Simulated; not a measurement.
Reactions of CH6AlBO, SMILES `B[CH2][AlH][OH]`.

Calculated with an electronic-structure code (gas phase, PBE0-D4/def2-TZVP geometries, no zero-point term in ΔE). CCSD(T)/CBS is the MP2 limit (def2-TZVPP, def2-QZVPP) plus CCSD(T) − MP2 in def2-TZVPP, frozen cores. This one scheme is used for every species. DFT in def2-TZVPP. B3LYP here is the variant with VWN-RPA as its local correlation; programs differ in this. Elements past krypton have def2 core potentials. For I outer-core shells are correlated without core-valence functions, which leaves a few kJ/mol of doubt a bond. One conformer a species, not always the lowest.

| reaction | CCSD(T)/CBS(def2) (kJ/mol) |
| --- | --- |
| `B[CH2][AlH][OH]` + `C=C([SiH3])S` → `BSC(=C)[SiH3]` + `[CH3][AlH][OH]` | -68 |
| `B[CH2][AlH][OH]` + `C=CF` → `[OH][AlH]/[CH]=C/F` + `BC` | ? |
| `B[CH2][AlH][OH]` + `C=CCN[SiH3]` → `BN([SiH3])CC=C` + `[CH3][AlH][OH]` | ? |
| `B[CH2][AlH][OH]` + HI → `[OH][AlH][I]` + `BC` | -122 |
| `B[CH2][AlH][OH]` + CH₃SH → `C[S][AlH][OH]` + `BC` | -72 |
| `B[CH2][AlH][OH]` + `CC(N)O` → `BNC(C)O` + `[CH3][AlH][OH]` | -113 |
| `B[CH2][AlH][OH]` + `N[SiH2]F` → `BN[SiH2]F` + `[CH3][AlH][OH]` | -91 |
| `B[CH2][AlH][OH]` + `C[SiH2][SiH2]S` → `BS[SiH2][SiH2]C` + `[CH3][AlH][OH]` | -54 |
| `B[CH2][AlH][OH]` + `N[SiH2]CO` → `BN[SiH2]CO` + `[CH3][AlH][OH]` | -94 |
| `B[CH2][AlH][OH]` + NH₃ → `[NH2][AlH][OH]` + `BC` | ? |

(1) Fill in the missing values. (Best estimate.)

Largest T1 diagnostic: 0.014, for `BSC(=C)[SiH3]`.

Answers

(1) Computed: `B[CH2][AlH][OH]` + `C=CF` → `[OH][AlH]/[CH]=C/F` + `BC`: +14.3 kJ/mol; `B[CH2][AlH][OH]` + `C=CCN[SiH3]` → `BN([SiH3])CC=C` + `[CH3][AlH][OH]`: -107.1 kJ/mol; `B[CH2][AlH][OH]` + NH₃ → `[NH2][AlH][OH]` + `BC`: -53.9 kJ/mol.

Wall-clock times of runs on species here (2 to 16 atoms): PBE0-D4/def2-TZVPP single point (23 runs), 0.35 to 4.7 s each; MP2/def2-QZVPP single point (18 runs), 5.5 to 49 s each; PBE0-D4/def2-TZVP relaxation (23 runs), 2 to 67 s each; CCSD(T)/def2-TZVPP single point (23 runs), 0.8 s to 7.9 min each. They ran on 2 to 4 threads of various AMD EPYC, Arm Neoverse and Intel Xeon processors (where recorded). Some hosts were shared with other jobs. The program was a development build.
